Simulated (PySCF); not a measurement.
C$_{4}$H$_{10}$Zn, singlet, geometry from GFN2-xTB (such geometries of metal compounds can be far from the true shape); B3LYP/3-21G run with PySCF.

A correct input:

PySCF was given this input:
```python
from pyscf import gto, scf, dft

mol = gto.M(
    atom='''
Zn   -0.30746635    0.04716029    0.62768990
C     1.31390756   -1.19685824    0.96147938
C     1.90057200   -1.54116347   -0.40799597
H     1.05371279   -2.12216509    1.47556822
H     2.08550385   -0.71498622    1.56321157
H     2.21105267   -0.64433962   -0.94464031
H     1.17887263   -2.07575537   -1.02592346
H     2.77961763   -2.18124983   -0.30053390
C    -1.48661245    1.23677694   -0.58987469
C    -0.76352145    1.35347508   -1.93213218
H    -1.64678273    2.23759983   -0.18841351
H    -2.47552791    0.80937270   -0.75924929
H    -0.62076556    0.37589875   -2.39316623
H     0.21393698    1.82253568   -1.81723591
H    -1.34170370    1.96489878   -2.62917367
''',
    basis='3-21g',
    verbose=4,
)

mf = dft.RKS(mol)
mf.xc = 'b3lyp'
mf.kernel()
mf.analyze()
```

It converges to -1928.16868 Eh.

Edit:
```diff
-H    -1.64678273    2.23759983   -0.18841351
+H    -1.64678273    2.23759983
```

Task: What does the program do after this edit?

Result: The z coordinate of atom 11 was lost. The program stops before any SCF cycle: `ValueError: Coordinates error in H    -1.64678273    2.23759983`.

Edit:
```diff
 mf.xc = 'b3lyp'
+mf.max_cycles = 200
+mf.conv_tol = 1e-2
 mf.kernel()
```

Task: What happens when this is run?

Result: mf.max_cycles is no attribute (max_cycle is), and conv_tol is loose. The run ends without an error, but with the wrong result: -1928.16856 Eh against -1928.16868 Eh for the correct input (0.080 kcal/mol).

Edit:
```diff
     basis='3-21g',
+    spin=1,
 )
```

Task: What happens when this is run?

Result: spin was given the multiplicity 2S+1, but PySCF reads 2S. The program stops before any SCF cycle: `RuntimeError: Electron number 64 and spin 1 are not consistent`.

Edit:
```diff
     atom='''
-Zn   -0.30746635    0.04716029    0.62768990
-C     1.31390756   -1.19685824    0.96147938
-C     1.90057200   -1.54116347   -0.40799597
-H     1.05371279   -2.12216509    1.47556822
-H     2.08550385   -0.71498622    1.56321157
-H     2.21105267   -0.64433962   -0.94464031
-H     1.17887263   -2.07575537   -1.02592346
-H     2.77961763   -2.18124983   -0.30053390
-C    -1.48661245    1.23677694   -0.58987469
-C    -0.76352145    1.35347508   -1.93213218
-H    -1.64678273    2.23759983   -0.18841351
-H    -2.47552791    0.80937270   -0.75924929
-H    -0.62076556    0.37589875   -2.39316623
-H     0.21393698    1.82253568   -1.81723591
-H    -1.34170370    1.96489878   -2.62917367
+Zn   -0.58102719    0.08912003    1.18616200
+C     2.48292544   -2.26173428    1.81693270
+C     3.59156056   -2.91237687   -0.77100064
+H     1.99122859   -4.01031081    2.78841981
+H     3.94103111   -1.35112814    2.95404174
+H     4.17828399   -1.21762541   -1.78511147
+H     2.22774641   -3.92260915   -1.93871436
+H     5.25271605   -4.12196479   -0.56792676
+C    -2.80929038    2.33716969   -1.11470161
+C    -1.44284643    2.55769722   -3.65120066
+H    -3.11196835    4.22845086   -0.35604993
+H    -4.67806976    1.52949274   -1.43477322
+H    -1.17307690    0.71034569   -4.52242875
+H     0.40428230    3.44409329   -3.43407817
+H    -2.53545253    3.71312056   -4.96841817
 ''',
```

Task: What happens when this is run?

Result: Coordinates in bohr were typed where the program reads ångström. The run ends without an error, but with the wrong result: -1926.32133 Eh against -1928.16868 Eh for the correct input (1159.2 kcal/mol). Signs: nuclear repulsion 168.28 Eh in place of 318.00 Eh.
